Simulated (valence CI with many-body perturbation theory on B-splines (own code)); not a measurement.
Mt VI: E2, M1 decay

Level of theory: valence CI with perturbative core correlation (CI+MBPT): four valence electrons over a frozen Dirac-Fock core [Rn] 5f14, radial functions for each j: 9 s, 9 p, 10 d, 8 f, 5 g, 3 h, 1 i, with the one-electron correlation potential Σ1 (screened to all orders), the two-electron term Σ2, the three-electron term Σ3, Breit, model QED; selected single and double excitations, second order for the rest, scaled by the run's own slope (own B-spline code, finite nucleus).

No measured spectrum was set against this ion. As an estimate, terms of the open shell hold to 2 to 4 % of their energy, and close levels can change places; different configurations can be misplaced against each other by 1,000 to 8,000 cm⁻¹. Core correlation moves these levels by up to 14000 cm⁻¹, and in measured spectra 5 to 20 % of such shifts remained as error; rates that hang on mixing are uncertain with them. The start configuration was taken from a lighter ion of the sequence.

Lines 1 to 50 of 120 in falling wavelength, among levels below 14.890 eV, chosen from the decays that carry over 1 % of a level's rate. Wavelengths and rates use the calculated energies, so an error of 2000 cm⁻¹ moves a line at 65910 Å by 130 % and its rate by three times that or more. Electric multipoles are in the length gauge, E1 and E2 with the static RPA response of the core. Weak lines are less certain than strong ones. Lines between different terms over intervals too small for the method are left out, as are lines whose strength nearly cancels. Intervals below about 2000 cm⁻¹, as at the head of this list, are uncertain by tens of per cent. Branching is blank where the lifetime is uncertain.

Levels are named by their leading jj configuration (3d3/2^4 stands for four electrons in 3d with j = 3/2), which in mixed levels can hold well under half, so a name can repeat and another be missing. Letters in brackets count levels of one name in rising energy.

```csv
λ vac (Å),Upper,Lower,Type,A (s⁻¹),Branch %
65910,(6d3/2^3 6d5/2) J=3,(6d3/2^3 6d5/2) J=4,M1,4.66e-02,3.5
43110,(6d3/2^3 6d5/2) J=4,(6d3/2^3 6d5/2) J=2,E2,1.82e-07,
33230,(6d3/2^2 6d5/2^2) J=6,(6d3/2^2 6d5/2^2) J=5,M1,2.42e-01,76.9
26060,(6d3/2^3 6d5/2) J=3,(6d3/2^3 6d5/2) J=2,M1,1.29e+00,96.1
24840,(6d3/2^3 7s) J=2,(6d3/2^2 6d5/2^2) J=1,M1,1.22e+00,1.9
21830,(6d3/2^2 6d5/2^2) J=1,(6d3/2^2 6d5/2^2) J=0,M1,1.04e+00,1.3
18480,(6d3/2^2 6d5/2^2) J=2 [b],(6d3/2^3 7s) J=1,M1,2.98e+00,2.6
18190,(6d3/2^2 6d5/2^2) J=5,(6d3/2^2 6d5/2^2) J=4 [a],M1,1.75e+00,2.1
15810,(6d3/2^3 7s) J=1,(6d3/2^2 6d5/2^2) J=1,M1,3.86e+00,2.9
15740,(6d3/2^2 6d5/2 7s) J=3 [a],(6d3/2^2 6d5/2^2) J=2 [c],M1,3.22e+00,1.8
11740,(6d3/2^3 6d5/2) J=2,(6d3/2^3 6d5/2) J=1,M1,1.75e+01,97.4
11090,(6d3/2^2 6d5/2 7s) J=2 [a],(6d3/2^2 6d5/2^2) J=2 [c],M1,1.62e+00,1.0
10590,(6d3/2^2 6d5/2^2) J=2 [c],(6d3/2^3 7s) J=1,M1,1.04e+01,4.3
10350,(6d3/2^2 6d5/2^2) J=4 [b],(6d3/2^2 6d5/2^2) J=3 [a],M1,9.07e+00,23.8
10120,(6d3/2 6d5/2^3) J=4,(6d3/2^2 6d5/2^2) J=3 [b],M1,3.17e+00,1.3
9628,(6d3/2^2 6d5/2 7s) J=3 [a],(6d3/2^2 6d5/2^2) J=2 [b],M1,2.02e+01,11.1
9586,(6d3/2^2 6d5/2^2) J=3 [b],(6d3/2^2 6d5/2^2) J=4 [a],M1,1.27e+00,1.1
9170,(6d3/2^3 7s) J=1,(6d3/2^2 6d5/2^2) J=0,M1,9.16e+00,7.0
9083,(6d3/2^2 6d5/2^2) J=4 [b],(6d3/2^2 6d5/2^2) J=4 [a],M1,2.94e+00,7.7
8566,(6d3/2^2 6d5/2^2) J=3 [b],(6d3/2^2 6d5/2^2) J=2 [a],M1,1.37e+00,1.2
8522,(6d3/2^2 6d5/2^2) J=2 [b],(6d3/2^2 6d5/2^2) J=1,M1,1.51e+00,1.3
7660,(6d3/2^2 6d5/2 7s) J=2 [a],(6d3/2^2 6d5/2^2) J=2 [b],M1,1.59e+01,10.2
7432,(6d3/2 6d5/2^3) J=3 [a],(6d3/2^2 6d5/2^2) J=4 [b],M1,8.32e+00,1.7
7043,(6d3/2 6d5/2^3) J=1 [a],(6d3/2^2 6d5/2^2) J=2 [b],M1,1.63e+01,3.5
6985,(6d3/2^2 6d5/2^2) J=4 [a],(6d3/2^3 6d5/2) J=3,M1,1.79e+01,13.6
6872,(6d3/2^2 6d5/2^2) J=2 [b],(6d3/2^2 6d5/2^2) J=2 [a],M1,1.40e+01,12.2
6750,(6d3/2 6d5/2^3) J=4,(6d3/2^2 6d5/2^2) J=5,M1,9.60e+00,3.8
6383,(6d3/2^2 6d5/2^2) J=3 [a],(6d3/2^3 6d5/2) J=3,M1,8.45e+01,54.0
6316,(6d3/2^2 6d5/2^2) J=4 [a],(6d3/2^3 6d5/2) J=4,M1,1.14e+02,86.4
6277,(6d3/2^2 6d5/2 7s) J=2 [a],(6d3/2^2 6d5/2^2) J=3 [b],M1,1.74e+00,1.1
6194,(6d3/2 6d5/2^3) J=5,(6d3/2^2 6d5/2^2) J=4 [b],M1,4.70e+01,31.4
6175,(6d3/2^3 6d5/2) J=1,(6d3/2^4) J=0,M1,1.23e+02,100.0
5913,(6d3/2^2 6d5/2^2) J=2 [a],(6d3/2^3 6d5/2) J=2,M1,5.42e+01,21.0
5526,(6d3/2^2 6d5/2 7s) J=3 [a],(6d3/2^3 7s) J=2,M1,8.54e+01,46.8
5416,(6d3/2^2 6d5/2 7s) J=2 [a],(6d3/2^3 7s) J=1,M1,2.36e+01,15.1
5380,(6d3/2^2 6d5/2^2) J=2 [c],(6d3/2^2 6d5/2^2) J=2 [a],M1,1.22e+01,5.0
5363,(6d3/2 6d5/2^3) J=5,(6d3/2^2 6d5/2^2) J=6,M1,2.24e+01,15.0
5274,(6d3/2 6d5/2^3) J=4,(6d3/2^2 6d5/2^2) J=3 [a],M1,1.68e+01,6.7
5127,(6d3/2^2 6d5/2^2) J=3 [a],(6d3/2^3 6d5/2) J=2,M1,7.09e+01,45.3
5100,(6d3/2 6d5/2^3) J=1 [a],(6d3/2^3 7s) J=1,M1,1.37e+01,3.0
5080,(6d3/2^2 6d5/2 7s) J=2 [b],(6d3/2^2 6d5/2^2) J=3 [b],M1,5.00e+01,17.4
5069,(6d3/2^2 6d5/2^2) J=1,(6d3/2^3 6d5/2) J=2,M1,7.86e+01,96.8
5021,(6d3/2^3 7s) J=2,(6d3/2^3 6d5/2) J=3,M1,4.73e+00,7.2
5021,(6d3/2^3 7s) J=2,(6d3/2^3 6d5/2) J=3,E2,8.31e-01,1.3
4923,(6d3/2 6d5/2^3) J=4,(6d3/2^2 6d5/2^2) J=4 [a],M1,1.42e+02,56.6
4816,(6d3/2^2 6d5/2 7s) J=2 [a],(6d3/2^3 7s) J=2,M1,2.55e+00,1.6
4761,(6d3/2^2 6d5/2^2) J=4 [c],(6d3/2^2 6d5/2^2) J=5,M1,4.95e+00,2.5
4688,(6d3/2^2 6d5/2^2) J=5,(6d3/2^3 6d5/2) J=4,M1,8.25e+01,97.9
4618,(6d3/2 6d5/2^3) J=5,(6d3/2^2 6d5/2^2) J=5,M1,3.78e+01,25.2
4565,(6d3/2 6d5/2^3) J=1 [a],(6d3/2^3 7s) J=2,M1,1.62e+01,3.5
```

Time and hardware: the calculation behind this took 7.7 min of wall time on one thread of Intel Xeon at 2.3 GHz. The host was shared with other jobs.
